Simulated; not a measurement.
Reactions of ClH$_{3}$OSSi (`O[SiH](S)Cl`).

Isolated molecules relaxed with PBE0-D4/def2-TZVP; ΔE leaves out vibrations. CCSD(T)/CBS adds triple-zeta CCSD(T) − MP2 to the extrapolated MP2 energy (def2 sets, frozen cores). This one scheme is used for every species. DFT in def2-TZVPP. For Ga outer-core shells are correlated without core-valence functions, which leaves a few kJ/mol of doubt a bond. Scalar relativity is left out up to krypton. One conformer a species, not always the lowest.

| reaction | ωB97X-V (eV) | CCSD(T)/CBS(def2) (eV) |
| --- | --- | --- |
| `O[SiH](S)Cl` + `C[N](C)[Ga]([NH2])[NH2]` → `N[SiH](O)Cl` + `C[N](C)[Ga]([NH2])[SH]` | -0.72 | -0.70 |
| `O[SiH](S)Cl` + NH₃ → `N[SiH](O)Cl` + H₂S | -0.08 | -0.07 |
| `O[SiH](S)Cl` + `[NH2][AlH][SiH2]O` → `O[SiH2][SiH](S)Cl` + `[NH2][AlH][OH]` | -0.39 | -0.41 |
| `O[SiH](S)Cl` + `C[S][Al]([NH2])[F]` → `N[SiH](O)S` + `C[S][Al]([F])[Cl]` | -0.31 | -0.31 |

Largest T1 diagnostic: 0.012, for `[NH2][AlH][SiH2]O`.

Wall times of runs on species here: PBE0-D4/def2-TZVP vibrational analysis (9 runs), 2.9 s to 4.1 min each. They ran on 2 to 4 threads of various AMD EPYC and Arm Neoverse processors (where recorded), plus one NVIDIA H100 GPU for one of the runs. Some shared hosts and GPUs; development build.
